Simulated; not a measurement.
Gas-phase electronic energies from the program, PBE0-D4/def2-TZVP geometries. CCSD(T)/CBS is the MP2 limit (def2-TZVPP, def2-QZVPP) plus CCSD(T) − MP2 in def2-TZVPP, frozen cores. This one scheme is used for every species. DFT in def2-TZVPP. Each species was taken in one conformer, which may not be the lowest.

Consider the substitution at a C–C bond: `CC(=N)BCl` + NH₃ → `N=C(N)BCl` + CH₄.

| level | ΔE (kJ/mol) |
| --- | --- |
| B97M-V | -35.7 |
| PBE | -42.2 |

(1) What does CCSD(T)/CBS give? (Best estimate.)

Largest T1 diagnostic among the species: 0.014.

## Answers

(1) Computed: -23.9 kJ/mol. The listed levels differ from it by -11.8, -18.3 kJ/mol.

From PBE to PBE0 (25 % exact exchange), in def2-TZVPP and without D4, ΔE moves by +4.7 kJ/mol. Leaving LDA and LC-ωPBE aside and taking each functional with its dispersion term where it has one, the values, not all of them listed here, spread over 11.0 kJ/mol, from r2SCAN-D4 to ωB97M-V. LDA lies −9.5 kJ/mol from PBE without D4. At CCSD(T), def2-SVP lies −9.1 kJ/mol from the extrapolated value and def2-TZVPP −0.0 kJ/mol.

CCSD(T)/CBS has its own doubt, a few kJ/mol and more with outer-core shells, so smaller differences from it don't rank the levels.

Wall-clock times of runs on species here (4 to 10 atoms): CCSD(T)/def2-SVP single point (4 runs), 0.2 to 5.5 s each; CCSD(T)/def2-TZVPP single point (4 runs), 0.55 s to 2.6 min each. They ran on 2 to 4 threads of various AMD EPYC and Arm Neoverse processors (where recorded). Some hosts were shared, so the times are rough. The program was a development build.
